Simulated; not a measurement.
Ionisation ladder of manganese, from Mn22+ to Mn24+. Each ion is in the ground configuration listed by NIST, and IE = E(next ion) - E(this ion), with E = 0 for the bare nucleus. Method: non-relativistic Kohn-Sham, PBE, spin-polarised, spherical densities, point nucleus; open shells are filled with parallel spins first; computed with a radial shooting solver on a logarithmic mesh with Libxc functionals.

| species | configuration | E (hartree) | IE, Delta-SCF (eV) | -e(HOMO) (eV) | HOMO | <r> HOMO (bohr) | IE, NIST (eV) | kind | error (eV) |
|---|---|---|---|---|---|---|---|---|---|
| Mn22+ | [He] 2s1 | -677.72436 | 1864.1 | 1826.7 | 2s up | 0.252 | 1879.9 | theory | -15.8 |
| Mn23+ | [He] | -609.22068 | 8078.5 | 7926.7 | 1s | 0.0610 | 8140.8 | theory | -62.3 |
| Mn24+ | 1s1 | -312.34286 | 8499.3 | 8344.0 | 1s up | 0.0601 | 8572.0 | theory | -72.7 |

Reference values: NIST Atomic Spectra Database (exp. = measured, semi-emp. = semi-empirical, theory = theoretical value adopted there). The ionisation energy per charge of the ion left behind rises most, in proportion, at Mn23+ ([He]), from 81.047 to 336.60 eV. Relativity is left out here; it binds the outer s electron of Mn24+ more strongly by about 73 eV or 0.85 % (one-electron estimate).

Cost: 3 timed runs behind this needed 0.02 to 0.04 s of wall time each, on one thread (processor not recorded).
